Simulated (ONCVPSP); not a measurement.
# Plane-wave convergence, ONCV potential for actinium (Ac)

actinium, optimised norm-conserving Vanderbilt (ONCV), made with ONCVPSP 4.0.1 (PBEsol, scalar-relativistic). Core [Xe] 4f14 5d10, reference 6s2 6p6 6d1 7s1 7p1. Waves: 6s+7s: rc 3.05 bohr, ncon 3, nbas 7, qcut 3.1 1/bohr, 2 projectors; 6p+7p: rc 2.90 bohr, ncon 4, nbas 8, qcut 4.8 1/bohr, 2 projectors; 6d: rc 3.00 bohr, ncon 5, nbas 8, qcut 3.4 1/bohr, 2 projectors, debl 3 Ha; f scattering state at 0.21 Ha: rc 2.60 bohr, ncon 4, nbas 8, qcut 4.3 1/bohr, 2 projectors, debl 1.6 Ha. Local part: polynomial inside 2.20 bohr (lpopt 5, dvloc0 6 Ha). Core correction: polynomial model core, fcfact 0.75.

In the f channel the program set the typed energies aside and used -0.044, 1.556 Ha.

**Question.** For each optimised wave give the share of its norm inside rc, the residual kinetic energy above qcut (Ha) and the cutoffs (Ha) for errors of 10, 1, 0.1 and 0.01 mHa per electron.

**Answer.**

```json
{"wave": "6s", "norm inside rc": "0.990", "residual KE": "3.7e-06", "10 mHa": "2.1", "1 mHa": "2.8", "0.1 mHa": "3.5", "0.01 mHa": "4.2"}
{"wave": "7s", "norm inside rc": "0.187", "residual KE": "9.1e-05", "10 mHa": "1.7", "1 mHa": "2.5", "0.1 mHa": "4.9", "0.01 mHa": "19.1"}
{"wave": "6p", "norm inside rc": "0.911", "residual KE": "4.0e-07", "10 mHa": "2.9", "1 mHa": "5.8", "0.1 mHa": "8.3", "0.01 mHa": "9.8"}
{"wave": "7p", "norm inside rc": "0.042", "residual KE": "3.5e-07", "10 mHa": "2.1", "1 mHa": "3.4", "0.1 mHa": "7.4", "0.01 mHa": "9.4"}
{"wave": "6d", "norm inside rc": "0.457", "residual KE": "7.9e-05", "10 mHa": "2.6", "1 mHa": "3.7", "0.1 mHa": "5.6", "0.01 mHa": "21.5"}
{"wave": "d projector 2", "norm inside rc": "0.206", "residual KE": "3.8e-03", "10 mHa": "5.6", "1 mHa": "7.9", "0.1 mHa": "24.9", "0.01 mHa": "29.6"}
{"wave": "f projector 1", "norm inside rc": "0.777", "residual KE": "3.1e-02", "10 mHa": "16.2", "1 mHa": "38.0", "0.1 mHa": "45.9", "0.01 mHa": "70.2"}
{"wave": "f projector 2", "norm inside rc": "0.261", "residual KE": "1.8e-01", "10 mHa": "28.7", "1 mHa": "48.6", "0.1 mHa": "54.4", "0.01 mHa": "71.7"}
```

The occupied waves need 5.8 Ha and 8.3 Ha for 1 and 0.1 mHa. The cutoffs count occupied waves only; projector 2 of the f channel, the hardest unoccupied one, needs 49 Ha at the loose tolerance.

Timing: the ONCVPSP run behind this took 5.2 s of wall time on one thread (processor not recorded).
